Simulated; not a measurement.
Start from `C=C[Si](C)(F)Cl` and change one atom or group to get `C[Si](F)(Cl)Br`.

PBE0-D4/def2-TZVP geometries, multiplicity 1. Each molecule was computed in one conformer, which needn't be the lowest.

Scalar relativity is left out up to krypton.

```csv
property,`C=C[Si](C)(F)Cl`
LUMO energy (B3LYP/def2-TZVPP) / eV,-1.11
HOMO–LUMO gap (ωB97M-V/def2-TZVPP) / eV,11.89
HOMO–LUMO gap (PBE/def2-TZVPP) / eV,5.33
HOMO energy (PBE0/def2-TZVPP) / eV,-8.43
HOMO energy (ωB97M-V/def2-TZVPP) / eV,-10.67
size of the dipole moment (ωB97M-V/def2-TZVPP) / D,2.56
```

(1) What does the change do to each property? (An estimate is asked.)

Answers

(1) Computed: 
```
                                          property  `C[Si](F)(Cl)Br`  shift
               LUMO energy (B3LYP/def2-TZVPP) / eV             -0.04   1.07
           HOMO–LUMO gap (ωB97M-V/def2-TZVPP) / eV             13.17   1.28
               HOMO–LUMO gap (PBE/def2-TZVPP) / eV              6.73   1.40
                HOMO energy (PBE0/def2-TZVPP) / eV             -8.80  -0.37
             HOMO energy (ωB97M-V/def2-TZVPP) / eV            -11.02  -0.35
size of the dipole moment (ωB97M-V/def2-TZVPP) / D              2.07  -0.49
```

With PBE0 the HOMO falls by 0.37 eV and the LUMO rises by 1.13 eV, so the gap widens by about 1.50 eV. PBE moves the HOMO by -0.25 eV and ωB97M-V by -0.35 eV. Dipoles are sizes alone; their direction can turn.

B3LYP here is the variant with VWN-RPA as its local correlation; programs differ in this.

Spin–orbit coupling is left out; it splits and shifts lone-pair levels of the heavy atoms by tenths of an eV.

Positive LUMOs are unbound, so they and the gaps depend on the basis.

Wall-clock times of runs on species here (8 to 12 atoms): PBE0-D4/def2-TZVPP single point (2 runs), 3.6 to 3.9 s each on 2 to 4 threads, plus one NVIDIA H100 GPU for one of the runs; PBE0-D4/def2-TZVP vibrational analysis, 2.5 min on 4 threads. The processor was AMD EPYC 7R13 (where recorded). Some hosts and some GPUs were shared, so the times are rough. The program was a development build.
